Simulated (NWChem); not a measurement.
Molecule: AlAsH6O; SMILES of its parts [AsH3].[OH][AlH2]

```xyz
9

Al    -0.6013     1.6063    -0.0796
H     -1.2475     1.4728     1.3756
H     -1.4832     1.6568    -1.4002
O      1.0002     2.2524    -0.2319
H      1.4993     2.4256     0.5764
As    -0.0816    -1.1330    -0.3718
H      0.7904    -1.9260     0.5927
H      0.6096    -1.6282    -1.6333
H     -1.2186    -2.1444    -0.4121
```
Atoms are numbered in this order, from 1.

Computed with NWChem. Coordinates come from a B3LYP/6-31G* (spherical d) optimisation. GIAO values for the isolated, static molecule; σ is the absolute isotropic shielding, δ = σ(reference) − σ with the isolated reference molecule computed at the same levels (1H: tetramethylsilane, 17O: water).

**Question.** Estimate the computed values for BHandHLYP/pcSseg-1. Quantities: σ Al1 (ppm); δ H2 (ppm); δ H3 (ppm); δ O4 (ppm); δ H5 (ppm); σ As6 (ppm); δ H7 (rotor mean) (ppm).

**Answer.** 
```yaml
"σ Al1 (ppm)": 442.0
"δ H2 (ppm)": 4.42
"δ H3 (ppm)": 4.34
"δ O4 (ppm)": 19.5
"δ H5 (ppm)": 1.06
"σ As6 (ppm)": 1819.7
"δ H7 (rotor mean) (ppm)": 3.52
```
